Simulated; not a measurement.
Reactions of `BN=C(O)[SiH3]`.

Program: an electronic-structure code. Geometries: PBE0-D4/def2-TZVP. ΔE: electronic, gas phase. CBS: MP2 limit from def2 TZ/QZ plus the TZ coupled-cluster correction, frozen cores. Double bonds are as drawn, so ΔE can hold a change between cis and trans. Functionals use def2-TZVPP. B3LYP here is the variant with VWN-RPA as its local correlation; programs differ in this. For Se outer-core shells are correlated without core-valence functions, which leaves a few kJ/mol of doubt a bond. Scalar relativity is left out up to krypton. One conformer a species, not always the lowest.

| reaction | MP2/CBS(def2) (kcal/mol) | PBE0-D4 (kcal/mol) | ωB97X-V (kcal/mol) | B3LYP-D4 (kcal/mol) | CCSD(T)/CBS(def2) (kcal/mol) |
| --- | --- | --- | --- | --- | --- |
| `B/N=C(/O)[SiH3]` + `CC[SeH]` → `CC[Se][SiH3]` + `BN=CO` | -17.7 | -17.0 | -15.9 | -15.5 | -16.4 |
| `B/N=C(/O)[SiH3]` + `[BH2][AlH][OH]` → `B[O][AlH][BH2]` + `N=C(O)[SiH3]` | -7.1 | -5.8 | -8.3 | -6.4 | -8.0 |
| `B/N=C(/O)[SiH3]` + `S[SiH2]S` → `[SiH3]S[SiH2]S` + `BN=CO` | -18.7 | -18.3 | -17.1 | -16.7 | -17.3 |
| `B/N=C(/O)[SiH3]` + `C[NH][ZnH]` → `B[N](C)[ZnH]` + `N=C(O)[SiH3]` | -12.8 | -11.3 | -12.6 | -10.2 | -13.4 |

Largest T1 diagnostic: 0.016, for `B[N](C)[ZnH]`.

Wall-clock times of runs on species here (7 to 12 atoms): PBE0-D4/def2-TZVPP single point (11 runs), 1.6 to 3.8 s each; PBE0-D4/def2-TZVP vibrational analysis (9 runs), 46 s to 3.2 min each. They ran on 2 to 4 threads of various AMD EPYC, Arm Neoverse and Intel Xeon processors (where recorded). Some hosts were shared with other jobs. The program was a development build.
